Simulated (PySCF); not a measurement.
In(F)2(Me)(SH2) (CH5F2InS), SMILES S.[CH3][In]([F])[F] (of its parts, which are bonded in the computed structure), neutral, multiplicity 1. Atoms are numbered in the order given.

```xyz
10

In     0.1020     0.4765     0.0000
F      1.1241    -0.2004    -1.5708
F      1.1241    -0.2004     1.5708
C     -1.3025     2.1002     0.0000
H     -1.9253     2.0298     0.9013
H     -1.9253     2.0298    -0.9013
H     -0.7475     3.0481     0.0000
S     -0.8166    -2.1974     0.0000
H      0.1230    -2.1470    -0.9825
H      0.1230    -2.1470     0.9825
```

Geometry: B3LYP-D3(BJ)/def2-SVP. The structure was generated by enumeration; whether it is a known compound was not checked. The def2 effective core potentials stand for the cores of In; spin–orbit coupling is left out.

Calculation: r2SCAN/def2-TZVP (PySCF).

ESP charges are fitted to the potential on shells at 1.4 to 2.0 van der Waals radii. Atomic charges (e):

```
atom  Mulliken  ESP fit
----  --------  -------
In1       0.96      [?]
F2       -0.52    -0.51
F3       -0.52    -0.51
C4       -0.55      [?]
H5        0.15     0.22
H6        0.15     0.22
H7        0.15     0.25
S8       -0.30    -0.21
H9        0.24      [?]
H10       0.24      [?]
```

Question: Fill in the missing entries. (The exact figures need the calculation; the answer reports its results.)

Answer: 
- In1, ESP fit: 1.05
- C4, ESP fit: -0.90
- H9, ESP fit: 0.20
- H10, ESP fit: 0.20
